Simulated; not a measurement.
Values are calculated unless marked as measured or tabulated.
Charge is removed step by step from the 7s1/2 level of neutral uranium, starting from [Rn] 5f3 6d1 7s2. Level of theory: Dirac Kohn-Sham, PBE, spin-unpolarised, spherical densities, finite nucleus; open shells are shared between the two j in proportion to 2j + 1; Fermi nuclear charge, rms radius 5.8571 fm (a radial shooting solver on a logarithmic mesh with Libxc functionals).

removed (e)  E - E(0) (eV)  eigenvalue (eV)  E minus straight line (eV)
0                    0.000           -4.236                       0.000
0.25                 1.208           -5.437                      -0.469
0.5                  2.722           -6.681                      -0.631
0.75                 4.552           -7.964                      -0.478
1                    6.707           -9.280                       0.000

Removing the whole electron costs 6.707 eV by Delta-SCF, against 4.236 eV from minus the eigenvalue at the starting occupation. Slater's transition state (half an electron removed) gives 6.681 eV. Integrating minus the eigenvalue over the occupation (Janak's theorem) gives 6.707 eV. The mean slope of the eigenvalue, de/dn, is 5.04 eV per electron.

Timing: 5 timed runs behind this took 0.24 to 0.28 s of wall time each (median 0.24 s), on one thread (processor not recorded).
